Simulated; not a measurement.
Computed with an electronic-structure code on PBE0-D4/def2-TZVP structures; ΔE is electronic, products minus reactants. CCSD(T)/CBS adds triple-zeta CCSD(T) − MP2 to the extrapolated MP2 energy (def2 sets, frozen cores). Functionals use def2-TZVPP. B3LYP here is the variant with VWN-RPA as its local correlation; programs differ in this. def2 core potentials past Kr. For Sb outer-core shells are correlated without core-valence functions, which leaves a few kJ/mol of doubt a bond. Each species was taken in one conformer, which may not be the lowest.

Reaction (redistribution): `N[SiH2]O[SiH2]N` + `[CH3][SbH][CH3]` → `C[SiH2]O[SiH2]N` + `[CH3][SbH][NH2]`

Question: Is it downhill or uphill in electronic energy at CCSD(T)/CBS, and by how much? (Best estimate.)

Answer: the program gave: Uphill: ΔE = +53.5 kJ/mol.

Question: What do these levels give: PBE-D4, r2SCAN-D4, B3LYP-D4, ωB97X-V, ωB97M-V, B2PLYP, B3LYP, HF/def2-TZVPP, MP2/def2-TZVPP, SCS-MP2/def2-TZVPP, CCSD/def2-TZVPP, CCSD/CBS(def2)? (Best estimate.)

Answer: Computed: PBE-D4 45.6, r2SCAN-D4 49.1, B3LYP-D4 50.0, ωB97X-V 48.7, ωB97M-V 51.0, B2PLYP 52.5, B3LYP 50.9, HF/def2-TZVPP 56.7, MP2/def2-TZVPP 56.5, SCS-MP2/def2-TZVPP 54.5, CCSD/def2-TZVPP 54.6, CCSD/CBS(def2) 54.4 kJ/mol.

Largest T1 diagnostic among the species: 0.012.

From PBE to PBE0 (25 % exact exchange), in def2-TZVPP and without D4, ΔE moves by +4.1 kJ/mol.

Wall times of runs on species here (9 to 14 atoms): PBE-D4/def2-TZVPP single point (4 runs), 2 to 9.5 s each on 2 to 4 threads; PBE0-D4/def2-TZVP vibrational analysis (2 runs), 1.8 to 2.1 min each on 2 threads. They ran on Arm Neoverse V1 or Arm Neoverse V2 (where recorded). Some hosts were shared, and the program was a development build.
